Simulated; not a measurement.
Ideal-gas functions of F$_{2}$H$_{2}$Sn (`[F][SnH2][F]`) at 800 K and 1 bar, from a frequency run at PBE0-D4/def2-TZVP.

Molar mass 158.72 g/mol, point group C2v (symmetry number 2), electronic degeneracy 1, moments of inertia 47.226, 89.604, 127.866 u Å². Harmonic wavenumbers (cm⁻¹, unscaled): 178, 459, 488, 623, 626, 658, 666, 1996, 2016.

Use S(trans) = R[1.5 ln M + 2.5 ln T − 1.1517]; rotational temperatures θ = 24.2544 K / I; S(rot) = R[ln(√π/σ · √(T³/θAθBθC)) + 1.5]; for each mode x = 1.438777 ν̃/T, S = R[x/(eˣ − 1) − ln(1 − e⁻ˣ)] and H = RT x/(eˣ − 1); 1 cm⁻¹ = 0.0119627 kJ/mol; R = 8.31446 J/(mol·K).

Question: By hand: the entropy, in J/(mol·K).

Answer: Translation 192.6. Rotation: θ = 0.5136, 0.2707, 0.1897 K, giving 109.9. Vibration, mode by mode: 17.82, 10.14, 9.66, 7.79, 7.75, 7.38, 7.29, 1.08, 1.05, in all 70.0. Electronic 0.0. Sum 372.5 J/(mol·K).

Question: By hand: H − E and G − E in kJ/mol, counted from the electronic energy.

Answer: Zero-point energy ½ × 7710 × 0.0119627 = 46.1; thermal vibration 29.5; translation, rotation and pV give 4 RT = 26.6. H − E = 102.2 kJ/mol, and G − E = 102.2 − 800 × 372.5/1000 = -195.8 kJ/mol.

Vibration gives 19 % of the entropy.

Wall-clock times of runs on this molecule (5 atoms): PBE0-D4/def2-TZVP relaxation, 7.5 s; PBE0-D4/def2-TZVP vibrational analysis, 9.5 s. They ran on 2 threads (processor not recorded). The program was a development build.
